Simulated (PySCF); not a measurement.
silylphosphine (H$_{5}$PSi), singlet, at a GFN2-xTB geometry; CCSD/6-31G run with PySCF.

A correct input:

Here is a job for PySCF.
```python
from pyscf import gto, scf, cc

mol = gto.Mole()
mol.atom = '''
    Si   -1.05846784    0.09179922    0.22155758
    P     1.09953350   -0.07240592   -0.33991659
    H    -1.78374110   -0.88506019   -0.58934952
    H    -1.47836332    1.45493704   -0.09998404
    H    -1.30634760   -0.17269873    1.64099048
    H     1.32050240   -1.26744102    0.31993206
    H     1.57349692    0.67116259    0.72535376
'''
mol.basis = '6-31g'
mol.verbose = 4
mol.build()

mf = scf.RHF(mol)
mf.kernel()

mycc = cc.CCSD(mf)
mycc.kernel()
print('E(CCSD) = %.10f' % mycc.e_tot)
```

It converges to -632.59024 Eh.

Edit:
```diff
 mol.basis = '6-31g'
+mol.charge = 1
 mol.build()
```

**Question.** What does the program do after this edit?

**Answer.** The charge was typed as 1. The program stops before any SCF cycle: `RuntimeError: Electron number 33 and spin 0 are not consistent`.

Edit:
```diff
 mf = scf.RHF(mol)
-mf.kernel()
+mf.kernel
+print('E =', mf.e_tot)
```

**Question.** What happens when this is run?

**Answer.** mf.kernel was named but not called. The script prints E = 0, as no SCF has run by then; the correlated step runs the SCF itself and ends at -632.59024 Eh, so the printed SCF energy alone is wrong.

Edit:
```diff
-    H    -1.47836332    1.45493704   -0.09998404
+H    -1.18443648    0.50074057    0.12509509
```

**Question.** Predict the outcome of the edited job.

**Answer.** Atom 4 was placed far too close to atom 1. The run ends without an error, but with the wrong result: -629.57683 Eh against -632.59024 Eh for the correct input (3.01 Eh). Signs: nuclear repulsion 104.21 Eh in place of 91.46 Eh.

Edit:
```diff
 mol.atom = '''
-    Si   -1.05846784    0.09179922    0.22155758
-    P     1.09953350   -0.07240592   -0.33991659
-    H    -1.78374110   -0.88506019   -0.58934952
-    H    -1.47836332    1.45493704   -0.09998404
-    H    -1.30634760   -0.17269873    1.64099048
-    H     1.32050240   -1.26744102    0.31993206
-    H     1.57349692    0.67116259    0.72535376
+Si   -2.00021433    0.17347538    0.41868315
+P     2.07781718   -0.13682736   -0.64234926
+H    -3.37078216   -1.67252136   -1.11370918
+H    -2.79370179    2.74943253   -0.18894245
+H    -2.46863919   -0.32635330    3.10102258
+H     2.49538788   -2.39511641    0.60458397
+H     2.97347824    1.26831348    1.37071995
 '''
```

**Question.** What happens when this is run?

**Answer.** Coordinates in bohr were typed where the program reads ångström. The run doesn't converge: `CCSD not converged`.
